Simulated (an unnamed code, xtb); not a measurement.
One start relaxed at several levels (xtb for GFN2-xTB, else the unnamed code in def2-TZVP; the unnamed code runs restricted): Cl2H6Si3, drawn as [SiH3][Si@H](Cl)[SiH2]Cl.

```xyz
11

Cl    -2.1548     1.8579    -0.7068
Cl     2.2629    -1.1548    -1.0409
Si    -0.0327    -0.8767     1.6295
Si     0.2745    -0.6972    -0.5739
Si    -0.1740     1.3964    -1.2026
H      0.2596    -2.2538     2.0537
H      0.8687     0.0562     2.3214
H     -1.4276    -0.5429     1.9530
H     -0.6256    -1.6251    -1.2743
H      0.0144     1.5226    -2.6553
H      0.7344     2.3175    -0.5039
```
Charge 0, spin multiplicity 1.

Bonds are judged by distance (1.2 times the sum of covalent radii, 1.32 for bridging hydrogen, 1.5 where pieces are held stiffly; atoms across a flat four-ring of two O, N, S or halogen bridges, and doubly bridged s-block atoms, are not joined).

```csv
level,first stationary point,lowering from it (kcal/mol),final structure,point group,Cl–Si bonds (Å),Si–Si bonds (Å),Si–H bonds (Å),lowest mode (cm⁻¹),"rough cost (core-s, shared machine)"
GFN2-xTB,minimum,0.0,same bonds,C1,2.031 to 2.053,2.328 to 2.334,1.464 to 1.475,27,-
PBE,minimum,0.0,same bonds,C1,2.081 to 2.092,2.352 to 2.354,1.494 to 1.498,30,500
PBE0,minimum,0.0,same bonds,C1,2.065 to 2.075,2.343,1.484 to 1.488,31,1000
```

PBE: Another start of this set ends 2.81 kcal/mol lower at this level ([SiH3][SiH2][SiH](Cl)Cl; C1).
PBE0: Another start of this set ends 2.67 kcal/mol lower at this level ([SiH3][SiH2][SiH](Cl)Cl; C1).
